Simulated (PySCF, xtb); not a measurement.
W(O)(NH)(NH2)(Me) (CH6N2OW), SMILES [NH2][W]([CH3])(=[NH])=[O], multiplicity 1.

xtb with GFN2-xTB at its own geometry gives an orbital gap of 2.74 eV and a dipole moment of 5.00 D.

Geometry: B3LYP-D3(BJ)/def2-SVP. The spin state was assumed, not searched. The structure was generated by enumeration; whether it is a known compound was not checked. The def2 effective core potentials stand for the cores of W; spin–orbit coupling is left out. The values are those of a single conformer.

Problem. What does PySCF with PBE/def2-TZVP give? (An estimate is asked for; the answer gives what the named calculation found.)

Solution. gap 4.34 eV (levels -6.42 and -2.08 eV), dipole 2.68 D.
